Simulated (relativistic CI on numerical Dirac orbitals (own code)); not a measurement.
Inner-shell lines of Bi68+

Computed by Dirac-Coulomb-Breit CI, separate exchange-only KLI orbitals for each configuration, model QED (radiative potential, 1s self-energy scaled to tabulated hydrogen-like ionisation energies), unscaled Slater integrals (own radial code, finite nucleus).

Configuration list (outside the closed core 1s2 2p6): 2s2 3s2 3p3, 2s 3s2 3p4, 2s 3s2 3p3 4p, 2s 3s 3p4 4p, 2s2 3s 3p4, 2s 3s 3p5. Levels of other configurations are missing.

The table holds the strongest lines. The upper levels have an inner-shell vacancy. Auger decay, open to those above the ionisation limit, is not computed, and radiative decays to configurations outside the model are missing too. Absolute energies can be off by a few tenths of a per cent, so close lines can change order. LS names give the leading component, which can be well under half, for lower levels too. Brackets number the levels in order of energy.

```tsv
E (eV)	Upper	Lower	A (s⁻¹)	gA (s⁻¹)
13403.0	2s 3s2 3p4 4P_5/2 [14]	2s2 3s2 3p3 2D°_5/2 [3]	4.49e+14	2.70e+15
13412.1	2s 3s2 3p4 2S_1/2 [16]	2s2 3s2 3p3 2P°_1/2 [4]	9.93e+14	1.99e+15
13412.2	2s 3s2 3p4 2P_3/2 [15]	2s2 3s2 3p3 2D°_5/2 [3]	8.16e+14	3.27e+15
13412.6	2s 3s2 3p4 2D_5/2 [19]	2s2 3s2 3p3 2P°_3/2 [8]	6.55e+14	3.93e+15
13417.0	2s 3s2 3p4 4P_5/2 [14]	2s2 3s2 3p3 4S°_3/2 [2]	5.24e+14	3.14e+15
14008.2	2s 3s 3p5 2P°_3/2 [22]	2s2 3s 3p4 2S_1/2 [6]	3.75e+14	1.50e+15
14021.6	2s 3s2 3p4 4P_5/2 [14]	2s2 3s2 3p3 2P°_3/2 [1]	2.06e+14	1.24e+15
14027.6	2s 3s2 3p4 2D_3/2 [20]	2s2 3s2 3p3 2P°_1/2 [4]	3.84e+14	1.54e+15
14030.8	2s 3s2 3p4 2P_3/2 [15]	2s2 3s2 3p3 2P°_3/2 [1]	1.16e+15	4.65e+15
14031.6	2s 3s 3p5 4P°_5/2 [21]	2s2 3s 3p4 4P_5/2 [5]	5.87e+14	3.52e+15
14040.6	2s 3s2 3p4 2D_5/2 [19]	2s2 3s2 3p3 2D°_5/2 [3]	5.69e+14	3.41e+15
14043.0	2s 3s2 3p4 4P_3/2 [17]	2s2 3s2 3p3 4S°_3/2 [2]	4.79e+14	1.91e+15
14047.0	2s 3s2 3p4 2D_3/2 [20]	2s2 3s2 3p3 2D°_5/2 [3]	8.02e+14	3.21e+15
14050.1	2s 3s2 3p4 2S_1/2 [16]	2s2 3s2 3p3 2P°_3/2 [1]	5.93e+14	1.19e+15
14050.4	2s 3s2 3p4 2P_1/2 [18]	2s2 3s2 3p3 4S°_3/2 [2]	9.65e+14	1.93e+15
14054.4	2s 3s 3p5 2P°_3/2 [22]	2s2 3s 3p4 4P_5/2 [5]	8.63e+14	3.45e+15
17422.9	2s 3s 3p4 4p 4D°_7/2 [52]	2s2 3s 3p4 4P_5/2 [5]	2.32e+14	1.85e+15
17426.0	2s 3s 3p4 4p 4P°_3/2 [56]	2s2 3s 3p4 2S_1/2 [6]	2.34e+14	9.35e+14
17438.5	2s 3s2 3p3 4p 2D_5/2 [30]	2s2 3s2 3p3 2P°_3/2 [1]	2.44e+14	1.46e+15
17446.3	2s 3s 3p4 4p 4P°_3/2 [53]	2s2 3s 3p4 4P_5/2 [5]	2.15e+14	8.60e+14
17448.8	2s 3s2 3p3 4p 2F_7/2 [44]	2s2 3s2 3p3 2D°_5/2 [3]	2.44e+14	1.95e+15
17451.6	2s 3s2 3p3 4p 4D_3/2 [48]	2s2 3s2 3p3 2P°_1/2 [4]	2.48e+14	9.90e+14
17451.9	2s 3s2 3p3 4p 4P_5/2 [41]	2s2 3s2 3p3 4S°_3/2 [2]	1.96e+14	1.18e+15
17474.1	2s 3s2 3p3 4p 2P_3/2 [49]	2s2 3s2 3p3 2D°_5/2 [3]	2.12e+14	8.47e+14
17669.6	2s 3s 3p4 4p 4D°_7/2 [82]	2s2 3s 3p4 4P_5/2 [5]	1.12e+14	8.97e+14
17677.9	2s 3s 3p4 4p 4S°_3/2 [83]	2s2 3s 3p4 4P_5/2 [5]	2.37e+14	9.49e+14
17680.6	2s 3s 3p4 4p 2P°_3/2 [90]	2s2 3s 3p4 2S_1/2 [6]	2.17e+14	8.67e+14
17685.9	2s 3s 3p4 4p 4P°_5/2 [84]	2s2 3s 3p4 4P_5/2 [5]	3.17e+14	1.90e+15
17694.1	2s 3s2 3p3 4p 2D_5/2 [36]	2s2 3s2 3p3 2P°_3/2 [1]	3.45e+14	2.07e+15
17694.9	2s 3s 3p4 4p 4D°_7/2 [85]	2s2 3s 3p4 4P_5/2 [5]	2.01e+14	1.60e+15
17705.4	2s 3s2 3p3 4p 2D_5/2 [70]	2s2 3s2 3p3 2D°_5/2 [3]	2.73e+14	1.64e+15
17706.1	2s 3s2 3p3 4p 2P_3/2 [38]	2s2 3s2 3p3 2P°_3/2 [1]	2.25e+14	9.00e+14
17706.2	2s 3s2 3p3 4p 4P_3/2 [62]	2s2 3s2 3p3 4S°_3/2 [2]	3.02e+14	1.21e+15
17706.8	2s 3s2 3p3 4p 4P_5/2 [63]	2s2 3s2 3p3 4S°_3/2 [2]	2.29e+14	1.37e+15
17707.2	2s 3s2 3p3 4p 2F_7/2 [71]	2s2 3s2 3p3 2D°_5/2 [3]	2.51e+14	2.01e+15
```

Run time: the run behind this took 0.2 s on one thread (processor not recorded).
